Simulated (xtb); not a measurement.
xtb input (GFN-FF):

```bash
xtb mol.xyz --gfnff --opt tight --chrg 0 --uhf 0
```
mol.xyz:
```
2

Cs    -0.00000000    -0.00000000    -1.65715595
I      0.00000000     0.00000000     1.71969014
```

Output:

```
           -------------------------------------------------
          |                Calculation Setup                |
           -------------------------------------------------

          ==================== Thresholds ====================
          CN  :   150.00000
          rep :   500.00000
          disp:  2500.00000
          HB1 :   250.00000
          HB2 :   450.00000

          Pauling EN used:
          Z :53  EN :  2.66
          Z :55  EN :  0.79
          electric field strengths (au): 0.000

           -------------------------------------------------
          |           Force Field Initialization            |
           -------------------------------------------------

          distances ...
          ----------------------------------------
          generating topology and atomic info file ...
          pair mat ...
          computing topology distances matrix with Floyd-Warshall algo ...
          making topology EEQ charges ...
          #fragments for EEQ constrain: 1
          ----------------------------------------
          generating topology and atomic info file ...
          pair mat ...
          computing topology distances matrix with Floyd-Warshall algo ...
          making topology EEQ charges ...
          #fragments for EEQ constrain: 1
          rings ...
          # BATM   0
          # H in HB   0

  atom   neighbors  erfCN metchar sp-hybrid imet pi  qest     coordinates
    1  Cs      1    0.98   0.01         0    1    0   0.306   -0.000000   -0.000000   -3.131571
    2  I       1    0.98   0.00         0    0    0  -0.306    0.000000    0.000000    3.249743

          #atoms :   2
          #bonds :   1
          #angl  :   0
          #tors  :   0
          #nmol  :   1
          #optfrag :   1
           -------------------------------------------------
          |                   G F N - F F                   |
          |          A general generic force-field          |
          |                  Version 1.0.3                  |
           -------------------------------------------------
          Number of HB bonds (bound hydrogen)     0
          Number of HB bonds (unbound hydrogen)   0
          Number of XB bonds                      0

 E+G (total)                   0 d,  0 h,  0 min,  0.000 sec
 distance/D3 list               ...        0 min,  0.000 sec (  0.795%)
 non bonded repulsion           ...        0 min,  0.000 sec (  5.935%)
 dCN                            ...        0 min,  0.000 sec (  3.874%)
[...]

........................................................................
.............................. CYCLE    5 ..............................
........................................................................
     iter. time                 ...        0 min,  0.000 sec
 * total energy  :    -0.1181421 Eh     change       -0.2419691E-06 Eh
   gradient norm :     0.0001289 Eh/α   predicted    -0.3299095E-06 (  36.34%)
   displ. norm   :     0.0013269 α      lambda       -0.1119417E-06
   maximum displ.:     0.0013269 α      in ANC's #1, #1, #1, ...

   *** GEOMETRY OPTIMIZATION CONVERGED AFTER 5 ITERATIONS ***

------------------------------------------------------------------------
 total energy gain   :        -0.0000064 Eh       -0.0040 kcal/mol
 total RMSD          :         0.0091164 a0        0.0048 Å
 total power (kW/mol):        -0.0033667 (step)  -11.8380 (real)
------------------------------------------------------------------------

 ANCopt (total)                0 d,  0 h,  0 min,  0.001 sec
 optimizer setup                ...        0 min,  0.000 sec ( 11.946%)
 model hessian                  ...        0 min,  0.000 sec (  2.930%)
 ANC generation                 ...        0 min,  0.000 sec ( 17.814%)
 coordinate transformation      ...        0 min,  0.000 sec (  3.764%)
 single point calculation       ...        0 min,  0.000 sec ( 16.631%)
 optimization log               ...        0 min,  0.000 sec ( 15.043%)
 hessian update                 ...        0 min,  0.000 sec (  0.771%)
 rational function              ...        0 min,  0.000 sec ( 13.577%)

================
 final structure:
================
2
 xtb: 6.7.1
Cs           0.00000000000000        0.00000000000000       -1.65233176738769
I            0.00000000000000        0.00000000000000        1.71486595738769
Note: The following floating-point exceptions are signalling: IEEE_DIVIDE_BY_ZERO IEEE_UNDERFLOW_FLAG IEEE_DENORMAL
normal termination of xtb

 Bond Distances (Angstroems)
 ---------------------------
Cs1-I2=3.3672        I2-Cs1=3.3672
 Cs I  Rav=3.3672 sigma=0.0000  Rmin=3.3672  Rmax=3.3672     1

 selected bond angles (degree)
 --------------------

 selected dihedral angles (degree)
 ---------------------------------

           -------------------------------------------------
          |                Final Singlepoint                |
           -------------------------------------------------
         :::::::::::::::::::::::::::::::::::::::::::::::::::::
         ::                     SUMMARY                     ::
         :::::::::::::::::::::::::::::::::::::::::::::::::::::
         :: total energy              -0.118142094414 Eh    ::
         :: gradient norm              0.000128851429 Eh/a0 ::
         ::.................................................::
         :: bond energy               -0.042553127964 Eh    ::
         :: angle energy               0.000000000000 Eh    ::
         :: torsion energy             0.000000000000 Eh    ::
         :: repulsion energy           0.000110783843 Eh    ::
         :: electrostat energy        -0.075302357436 Eh    ::
         :: dispersion energy         -0.000397392856 Eh    ::
         :: HB energy                  0.000000000000 Eh    ::
         :: XB energy                  0.000000000000 Eh    ::
         :: bonded atm energy          0.000000000000 Eh    ::
         :: external energy            0.000000000000 Eh    ::
         :: add. restraining           0.000000000000 Eh    ::
         :: total charge               0.000000000000 e     ::
         :::::::::::::::::::::::::::::::::::::::::::::::::::::

           -------------------------------------------------
          |                Property Printout                |
           -------------------------------------------------

molecular dipole:
                 x           y           z       tot (Debye)
 q only:        0.000       0.000      -2.126       5.404
           -------------------------------------------------
          |                Geometry Summary                 |
           -------------------------------------------------

      molecular mass/u    :      259.8099239
   center of mass at/Å    :        0.0000000       0.0000000      -0.0076200
  moments of inertia/u·Å² :        0.0000000E+00   0.7360398E+03   0.7360398E+03
rotational constants/cm⁻¹ :             Infinity   0.2290315E-01   0.2290315E-01

 * 1 selected distances

     #   Z          #   Z                                           value/Å
     0   0          0   0                                         0.0000000 (max)

 * 0 distinct bonds (by element types)

   Z      Z             #   av. dist./Å        max./Å        min./Å

optimized geometry written to: xtbopt.xyz

           -------------------------------------------------
          | TOTAL ENERGY               -0.118142094414 Eh   |
          | GRADIENT NORM               0.000128851429 Eh/α |
           -------------------------------------------------
########################################################################
[WARNING] Runtime exception occurred
-1- gfnff_setup: Could not read topology file.
########################################################################

------------------------------------------------------------------------
------------------------------------------------------------------------
 total:
 SCF:
 ANC optimizer:
```
